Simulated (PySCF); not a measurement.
**Calibrating a computed adiabatic ionisation energy**

These are calculated values, ωB97X-D3(BJ)/ma-def2-TZVP in PySCF (grid level 2) at geometries from PBE0-D3(BJ)/def2-SVP. The prefix ma- adds one diffuse s and one diffuse p function on all atoms but H. Zero-point energies come from unscaled PBE0-D3(BJ)/def2-SVP harmonic frequencies.

```json
{"molecule": "`FCc1ccccc1` (C7H7F)", "computed / eV": "8.94", "measured / eV": "9.20"}
{"molecule": "1,2-difluorobenzene, `Fc1ccccc1F` (C6H4F2)", "computed / eV": "9.14", "measured / eV": "9.29"}
{"molecule": "`Fc1cccc(F)c1` (C6H4F2)", "computed / eV": "9.19", "measured / eV": "?"}
{"molecule": "allyl fluoride, `C=CCF` (C3H5F)", "computed / eV": "9.86", "measured / eV": "10.11"}
{"molecule": "2-fluoropropane, `CC(C)F` (C3H7F)", "computed / eV": "10.95", "measured / eV": "11.08"}
{"molecule": "1,1-difluoroethane, `CC(F)F` (C2H4F2)", "computed / eV": "11.63", "measured / eV": "11.87"}
```

Problem. Fit a straight line to the complete rows and predict the measured value of 1,3-difluorobenzene, `Fc1cccc(F)c1` (C6H4F2).

Solution. measured = 0.266 + 0.9941·computed (5 points, rms 0.05 eV, correlation 0.999). At 9.19 this gives 9.40 eV; the measured value is 9.33 eV, so the fit is off by 0.07.

Measured values: NIST Chemistry WebBook, evaluated or the median of agreeing entries.

Notes. 2-fluoropropane: C1 and C3 are equivalent in the parent, but the relaxed radical cation is symmetry-broken (Cs to C1), which is often an artefact of the method; its spin populations, distances and adiabatic value belong to that structure.

(1,3-difluorobenzene) Structures, frequencies and single points took 24 min of wall time on 1 thread of Arm Neoverse V2 (shared host), launched as `OMP_NUM_THREADS=1 python redox_run.py task.json out`.
